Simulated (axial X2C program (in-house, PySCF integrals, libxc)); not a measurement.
TsO: from the spin-free to the two-component result

Calculated with an in-house relativistic program for diatomic molecules. Spin-free means the one-electron spin-free X2C Hamiltonian; two-component (2c) means X2C with spin–orbit coupling and atomic mean-field two-electron Coulomb and Gaunt terms, so the difference of the two also holds small scalar two-electron terms. Basis: Ts dyall-v2z [12s14p10d6f], O dyall-v2z [5s5p1d] (cores contracted in-house); Gaussian nuclei, density fitting, unrestricted open shells. Masses: Ts 294 u (mass number), O 15.995 u.

Spin-free state: M_S = 1/2, Λ = 1 (beyond evenly filled blocks: π+α, π+β, π-α); fragments Ts + O.

| level | Re (Å) | ωe (cm⁻¹) | De (eV) | μ (D) |
| --- | --- | --- | --- | --- |
| B3LYP | 2.137 | 555.2 | 1.817 | -3.95 |

Dipoles are positive if O is the positive end.

Q: Within this multiplet, which Ω should lie lowest by the rule for regular and inverted multiplets?

A: The open π shell holds three electrons, one hole, so the multiplet is inverted: Ω = Λ + 1/2 = 3/2. The PBE0 2c search agrees.

Two-component determinant lowest at the distance of the search:

Ω = 3/2 (⟨Sz⟩ = 0.58, ⟨Lz⟩ = 0.92 at B3LYP); fragments Ts + O.

```
level  Re (Å)  ωe (cm⁻¹)  De (eV)  μ (D)
B3LYP   2.222      472.9    1.940  -5.82
```

Q: From the two tables, how do the constants change at the B3LYP level (2c against spin-free)?

A: At the B3LYP level Re goes up by 0.085 Å and ωe drops by 82.3 cm⁻¹; De is not compared, since the atomic limits differ or miss part of their spin–orbit lowering.

The state is one determinant whose occupation by symmetry is held fixed; it was picked as the lowest of a PBE0 search that is not exhaustive. Dissociation energies refer to the lowest single-determinant-based atoms at the same level and basis. Density functionals use the spin component along the axis (collinear). In 2c an atomic determinant is not the ground J level, so De misses part of the atomic spin–orbit lowering. This holds for B3LYP. Without a current term, density functionals place determinants with orbital angular momentum somewhat too high. The determinant is spin-polarised beyond a pure state at some levels (its spin-free form has ⟨S²⟩ too high), which makes Re and μ there less reliable.

Timing: of two timed runs behind this (inputs of 2 atoms), the shorter needed 7.3 s of wall time and the longer 9.9 s, on one thread of Intel Xeon at 2.3 GHz. The hosts were shared with other jobs, which can slow a run.
